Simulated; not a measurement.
Ac80+, 9 electrons, occupied as [He] 2s2 2p5 (the NIST ground configuration).

All-electron calculation, Dirac Kohn-Sham, PBEsol, spin-unpolarised, spherical densities, finite nucleus; open shells fill j = l - 1/2 first; Fermi nuclear charge, rms radius 5.6697 fm. Program: a radial shooting solver on a logarithmic mesh with Libxc functionals.

Energy parts (eV):
part                       energy
total                  -434036.42
kinetic                 555590.46
electron-nucleus      -1009123.14
Hartree                  23778.16
exchange-correlation     -4281.89

Orbitals (lengths in bohr, moments of r in powers of bohr):
| orbital | occ. | eigenvalue (eV) | <1/r> | <r^4> | small-component weight |
|---|---|---|---|---|---|
| 1s1/2 | 2 | -115371.1 | 115.7 | 2.322e-07 | 1.18e-01 |
| 2s1/2 | 2 | -27667.72 | 29.62 | 0.00002951 | 2.85e-02 |
| 2p1/2 | 2 | -27132.68 | 29.52 | 0.00001674 | 2.85e-02 |
| 2p3/2 | 3 | -23737.21 | 22.39 | 0.00002929 | 2.47e-02 |
| 3s1/2 | 0 | -11514.73 | 11.94 | 0.0007676 | 1.17e-02 |
| 3p1/2 | 0 | -11334.90 | 11.87 | 0.0006172 | 1.16e-02 |
| 3p3/2 | 0 | -10374.66 | 9.854 | 0.0008854 | 1.05e-02 |
| 3d3/2 | 0 | -10181.44 | 9.719 | 0.0004881 | 1.03e-02 |
| 3d5/2 | 0 | -9958.850 | 9.292 | 0.0005440 | 1.00e-02 |

The highest occupied level is 2p3/2 at -23737 eV. For comparison, the ionisation energy in NIST's Atomic Spectra Database is 23890 eV (theoretical). In exact Kohn-Sham theory the highest level is minus the ionisation energy, but local and semilocal functionals leave it too shallow, through self-interaction and a potential that decays too fast; potentials with the right tail come closer.

Beside tabulated values, note that spin-unpolarised runs miss the spin-polarisation part of the exchange energy of open shells.

The run behind this took 0.05 s on one thread (processor not recorded).
